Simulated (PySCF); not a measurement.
A GIAO shielding run with PySCF 2.14 (density fitting, non-relativistic, gas phase) on SMILES C=CCN(/N=C\C)[SiH](C)C, C₇H₁₆N₂Si:

```
$ OMP_NUM_THREADS=1 python probes_run.py task.json out

{"job": {"kind": "nmr", "xc": "PBE0", "basis": "pcSseg-1"}, "charge": 0, "multiplicity": 1}
C      3.288171    -0.844708     1.171426
C      2.140089    -1.314216     0.683468
C      1.431384    -0.773521    -0.522880
N     -0.005755    -0.599692    -0.337459
N     -0.610001    -1.809168    -0.145723
C     -1.856286    -1.988233    -0.365098
C     -2.863199    -1.043491    -0.938717
Si    -0.579966     0.975725     0.253068
C      0.677851     1.726365     1.426038
C     -0.877137     2.186297    -1.153226
H      3.799762     0.009659     0.714017
H      3.766832    -1.295491     2.045037
H      1.640008    -2.168716     1.153088
H      1.584481    -1.460026    -1.375106
H      1.868383     0.192211    -0.826480
H     -2.195477    -3.011616    -0.156300
H     -3.541293    -1.596002    -1.606997
H     -2.372120    -0.250677    -1.522675
H     -3.488190    -0.561597    -0.170095
H     -1.842035     0.710098     1.002409
H      0.267035     2.658837     1.846308
H      0.909641     1.042419     2.255181
H      1.623617     1.976010     0.921376
H     -1.653618     1.841094    -1.851549
H      0.050966     2.334137    -1.728517
H     -1.185173     3.167575    -0.757467
```

Hardware: 1 thread of an Arm Neoverse V2, shared host. The job also computes population analyses, field gradients.

**Question.** How large is the calculation?

**Answer.** 86 electrons, 257 basis functions and 1342 auxiliary functions.

**Question.** How long does it take, and how much memory does it need?

**Answer.** 66 s of wall time, with 14 SCF cycles and 5 response iterations; peak memory 1.3 GiB. Times on a shared host scatter by some tens of per cent.

**Question.** And these other runs on the same molecule and hardware: GIAO shielding at PBE/pcSseg-1?

**Answer.** PBE/pcSseg-1: 257 functions, 75 s.
